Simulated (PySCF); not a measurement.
## How methods differ on the ionisation energy of Md¹⁰⁰⁺

Md¹⁰⁰⁺ 1s1 (2S) → Md¹⁰¹⁺ (bare nucleus), as a difference of total energies. Calculation: PySCF 2.14, in an uncontracted even-tempered set (16 s from 400 bohr⁻², ratio 2.2; 7 p from 610 bohr⁻², ratio 2.4; 4 d from 1800 bohr⁻², ratio 2.4; 3 f from 2700 bohr⁻², ratio 2.4; 3 g from 4100 bohr⁻², ratio 2.4); the spin-free X2C one-electron Hamiltonian (Gaussian nucleus). The calculations carry no spin-orbit coupling.

```csv
method,ionisation energy (eV)
UHF,165140.4
LDA,164999.9
PBE,165194.4
PBE0,165180.9
r2SCAN,165181.0
B3LYP,165178.4
BP86,165210.8
```

For one electron Hartree-Fock is exact for this Hamiltonian up to the basis; QED and nuclear recoil make up the gap, and the density functionals add self-interaction.

For comparison: 164764 ± 7 eV (theoretical estimate listed by NIST; NIST Atomic Spectra Database, ionization energies).
